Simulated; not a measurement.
Problem. Isoelectronic series with 87 electrons, each ion in its NIST ground configuration. All-electron calculation, scalar-relativistic Kohn-Sham, r2SCAN, spin-unpolarised, spherical densities, finite nucleus; meta-GGA in the generalised Kohn-Sham scheme; Fermi nuclear charge, rms radius of each element as measured or else 0.836 A^(1/3) + 0.57 fm. Program: a radial shooting solver on a logarithmic mesh with Libxc functionals. Total energies (hartree) and orbital eigenvalues (eV) (* marks an orbital that is empty in some or all of the ions):

ion,configuration,E (hartree),7s*,6p
Fr,[Rn] 7s1,-24251.3047,-2.1189,-12.8159
Ra+,[Rn] 7s1,-24965.7361,-7.5312,-22.8087
Th3+,[Rn] 5f1,-26435.3172,-19.5745,-43.3874
Pa4+,[Rn] 5f1,-27191.3742,-28.0963,-57.2270
U5+,[Rn] 5f1,-27960.4524,-37.6430,-72.2885
Np6+,[Rn] 5f1,-28744.8986,-48.1380,-88.4741
Pu7+,[Hg] 5f3 6p4,-29541.4970,-58.9864,-102.5533
Am8+,[Hg] 5f3 6p4,-30354.5455,-71.0408,-120.4752

Estimate the row of Ac2+ ([Rn] 7s1).

Solution. E (hartree) -25693.9183; 7s* -14.3672; 6p -34.4571.

Timing: 9 timed runs behind this took 0.14 to 2.6 s of wall time each (median 0.15 s), on one thread of Arm Neoverse V2. The hosts were shared with other jobs.
